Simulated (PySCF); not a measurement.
B(H)3(CO) anion (CH3BO), SMILES B.[O+]#[C-] (of its parts, which are bonded in the computed structure), charge -1, multiplicity 2. Atoms are numbered in the order given.

```xyz
6

B     -0.1027    -1.3167     0.0000
H     -1.3438    -1.3658     0.0000
H      0.3777    -1.8571    -1.0021
H      0.3777    -1.8571     1.0021
O     -0.1588     1.2902     0.0000
C      0.3955     0.2236     0.0000
```
Charge -1, spin multiplicity 2.

Coordinates come from a B3LYP-D3(BJ)/def2-SVPD optimisation. The multiplicity is an assumed one; other spin states were not compared. The isomer is the one that the SMILES or the coordinates give; other isomers of the formula were not compared.

Calculation: PBE0/pcH-1 in PySCF.

Unrestricted Kohn–Sham, ⟨S²⟩ = 0.753. Hyperfine tensors hold the contact and dipolar terms, without spin-orbit corrections.

Computed hyperfine couplings:
| nucleus | A(iso) (MHz) | A(iso) (G) | dipolar principal values (MHz) |
|---|---|---|---|
| 11B no. 1 | 104.1 | 37.1 | -10.3, -9.2, 19.5 |
| 1H no. 2 | 56.0 | 20.0 | -6.0, -2.6, 8.6 |
| 1H no. 3 | -8.1 | -2.9 | -6.3, -4.3, 10.6 |
| 1H no. 4 | -8.1 | -2.9 | -6.3, -4.3, 10.6 |
| 17O no. 5 | -34.4 | -12.3 | -101.3, 47.7, 53.6 |
| 13C no. 6 | 141.6 | 50.5 | -55.9, -54.5, 110.4 |

### Question
And the g tensor (effective nuclear charges for spin-orbit coupling, GIAO)? (An estimate is asked for; the answer gives what the named calculation found.)

### Answer
principal values 1.9906, 2.0020, 2.0048; isotropic 1.9991.
